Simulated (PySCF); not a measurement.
B(H)3(HNMe2) cation (C2H10BN), SMILES B.N(C)C (of its parts, which are bonded in the computed structure), charge +1, multiplicity 2. Atoms are numbered in the order given.

```xyz
14

B      1.1678     0.3234     0.9000
H      2.1826    -0.4330     0.6650
H      2.0846     0.5925     0.0381
H      1.1422     0.9306     1.9231
C     -0.0045    -1.1472    -0.8530
N     -0.1531    -0.1596     0.2664
C     -0.9982     1.0257    -0.1366
H     -0.9982    -1.4581    -1.2001
H      0.5373    -0.6669    -1.6785
H      0.5540    -2.0217    -0.4955
H     -0.6663    -0.6300     1.0250
H     -1.9768     0.6657    -0.4805
H     -0.4897     1.5587    -0.9501
H     -1.1202     1.6911     0.7270
```
Charge +1, spin multiplicity 2.

Coordinates come from a B3LYP-D3(BJ)/def2-SVP optimisation. The multiplicity is an assumed one; no other spin state was optimised. The isomer is the one that the SMILES or the coordinates give; other isomers of the formula were not compared.

Level of theory: PBE/pcH-1 (PySCF).

Unrestricted Kohn–Sham, ⟨S²⟩ = 0.752. Hyperfine tensors hold the contact and dipolar terms, without spin-orbit corrections.

Computed hyperfine couplings:
```
nucleus    A(iso) (MHz)  A(iso) (G)  dipolar principal values (MHz)
---------  ------------  ----------  ------------------------------
11B no. 1          13.4         4.8              -35.8, -31.9, 67.7
1H no. 2          477.6       170.4              -18.4, -14.3, 32.7
1H no. 3          460.1       164.2              -18.5, -13.8, 32.2
1H no. 4          -42.9       -15.3               -16.4, -1.8, 18.2
13C no. 5           0.4         0.1                 -1.2, -0.3, 1.5
14N no. 6          -4.8        -1.7                 -0.7, -0.4, 1.1
13C no. 7          19.8         7.1                 -2.4, -2.3, 4.7
1H no. 8            0.5         0.2                 -1.5, -1.4, 2.9
1H no. 9           -0.8        -0.3                 -2.9, -2.6, 5.5
1H no. 10           0.5         0.2                 -3.5, -2.5, 5.9
1H no. 11          24.2         8.6                 -4.3, -3.2, 7.5
1H no. 12          14.7         5.2                 -1.9, -1.2, 3.1
1H no. 13          -0.7        -0.2                 -3.9, -1.9, 5.7
1H no. 14           0.5         0.2                 -3.0, -2.1, 5.2
```
